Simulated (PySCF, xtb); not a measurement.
C2H5FO2Si, SMILES FC1(OCO1)[SiH3].

Harmonic wavenumbers (cm⁻¹) from GFN2-xTB in xtb at its own minimum, in rising order: 74, 115, 183, 202, 407, 430, 538, 566, 577, 728, 744, 771, 888, 955, 1049, 1067, 1089, 1089, 1121, 1202, 1265, 1485, 2298, 2314, 2322, 2890, 2934.

**Question.** What does PBE-D3(BJ)/def2-SVP run with PySCF give at its own minimum? (The exact figures need the calculation; the answer reports its results.)

**Answer.** 123, 145, 207, 226, 395, 426, 564, 605, 624, 860, 902, 904, 926, 951, 1009, 1035, 1055, 1087, 1120, 1163, 1337, 1489, 2179, 2196, 2200, 2931, 2990. Paired by order, the mean absolute difference is 52 cm⁻¹ and the zero-point energies are 41.9 and 42.4 kcal/mol.
